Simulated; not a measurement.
Input (BHLYP/def2-TZVPD):

Input:
```yaml
crystal:
  periodic: [false, false, false]
  atoms:
    - {symbol: B, position_ang: [-0.00000000, -0.00000000, -0.84990570]}
    - {symbol: O, position_ang: [0.00000000, 0.00000000, 0.36417581]}
    - {symbol: H, position_ang: [0.00000000, 0.00000000, 1.33612203]}
basis:
  gaussian:
    orbitals: def2-TZVPD
hamiltonian:
  xc: {name: BHLYP}
total_charge: 1
magnetization: {spin_polarized: true, initial_magnetization: 1}
output: {forces: true}
```

Output:

```
Functional definition: BHLYP
integrals: 0.01 GiB planned
465 factors; their error is unknown
mean field: 0.21 GiB planned
mean field evaluation 1: about -2715.0969 eV, gradient 6.7e1 eV
mean field evaluation 2: about -2693.9932 eV, gradient 9.6e1 eV
mean field evaluation 4: about -2728.7483 eV, gradient 1.6e0 eV
mean field evaluation 8: about -2728.7820 eV, gradient 2.7e-2 eV
mean field evaluation 16: about -2728.7820 eV, gradient 1.5e-5 eV
mean field -2728.78198661 eV, -100.2808883730 hartree, gradient 1.5e-5 eV, S^2 0.753148; 0 other end points of the search recorded, 0 dependent functions left out
the calculation of the forces begins
reference -2728.78210421 eV, -100.2808926948 hartree; 7, 6 occupied and 79, 80 virtual orbitals, 465 factors
Total energy: -2728.78210421 eV, -100.2808926948 hartree
Atom 0 at    -0.000000    -0.000000    -0.849906 Å, force     0.000000     0.000000     0.811965 eV/Å
Atom 1 at     0.000000     0.000000     0.364176 Å, force    -0.000000    -0.000000    -0.312766 eV/Å
Atom 2 at     0.000000     0.000000     1.336122 Å, force     0.000000     0.000000    -0.499199 eV/Å
Dipole moment:     0.000000    -0.000000    -0.112377 e Å
```
